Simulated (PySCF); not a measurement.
Compound: C7H8O.
SMILES with atom numbers: `[CH:1]#[C:2][C:3](=[O:4])[C@H:5]([CH3:6])[CH:7]=[CH2:8]` (hydrogens: H9 on C1; H10 on C5; H11, H12, H13 on C6; H14 on C7; H15, H16 on C8)

The geometry is computed with GFN2-xTB (gas phase).

Q: List the bond lengths, angles and torsions at this level.

A: 
| bond | length (Å) | order |
| --- | --- | --- |
| C1≡C2 | 1.201 | triple |
| C2–C3 | 1.439 | single |
| C3=O4 | 1.205 | double |
| C3–C5 | 1.528 | single |
| C5–C6 | 1.525 | single |
| C5–C7 | 1.504 | single |
| C7=C8 | 1.320 | double |
| C1–H9 | 1.051 | single |
| C5–H10 | 1.095 | single |
| C6–H11, C6–H12, C6–H13 | 1.088 | single |
| C7–H14 | 1.082 | single |
| C8–H15 | 1.076 | single |
| C8–H16 | 1.078 | single |

Bonds in one row agree within 0.01 Å and their mean is given. Orders are formal, as drawn. A selection of angles:
| angle | degrees |
| --- | --- |
| C1–C2–C3 | 178.9 |
| C2–C3–O4 | 123.3 |
| C2–C3–C5 | 112.4 |
| O4–C3–C5 | 124.3 |
| C3–C5–C6 | 110.8 |
| C3–C5–C7 | 105.5 |
| C6–C5–C7 | 111.6 |
| C5–C7–C8 | 124.3 |

Dihedral angles: C2–C3–C5–C6 -163° (antiperiplanar); C3–C5–C7–C8 -102° (anticlinal).

The 6 C–C bonds span 1.201 Å (C1≡C2, drawn triple) to 1.528 Å (C3–C5, drawn single), a spread of 0.327 Å. Of the pairs four or more bonds apart, O4···H12 is among the closest relative to their van der Waals radii: 2.60 Å, 96 % of the sum of Bondi's values.

Point group: C1 (no symmetry element, even within 0.4 Å). Whether it is a minimum is left open (no frequencies). One conformer, not necessarily the lowest.

Run time: the TDDFT wB97X-D/def2-SVPD run behind this (16 atoms in its input) needed 2.2 min (wall time) on one thread (processor not recorded).
